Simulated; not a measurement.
Results of a calculation; reference values are marked as such.
Correlation energies from several functionals, in hartree. Species: Cd [Kr] 4d10 5s2; Si3+ [Ne] 3s1. Level of theory: non-relativistic Kohn-Sham, exchange-only PBE, spin-polarised, spherical densities, point nucleus (a radial shooting solver on a logarithmic mesh with Libxc functionals). Every spin shell is full or empty, so the densities are truly spherical. Functionals are evaluated on that one density, not self-consistently.

| functional | Cd | Si3+ |
|---|---|---|
| PW92 | -4.5483 | -0.90798 |
| PZ | -4.5465 | -0.90495 |
| Wigner | -2.5589 | -0.54696 |
| PBEsol | -2.8677 | -0.47387 |
| LYP | -2.4232 | -0.45508 |
| PW91 | -2.7345 | -0.44506 |
| AM05 | -4.2325 | -0.81933 |
| TPSS | -2.5342 | -0.40139 |
| r2SCAN | -2.5530 | -0.40188 |
| B95 | -3.0749 | -0.48020 |
| Tao-Mo | -2.4444 | -0.36219 |

Run times: of two timed runs behind this, the shorter took 0.1 s of wall time and the longer 0.21 s, on one thread (processor not recorded).
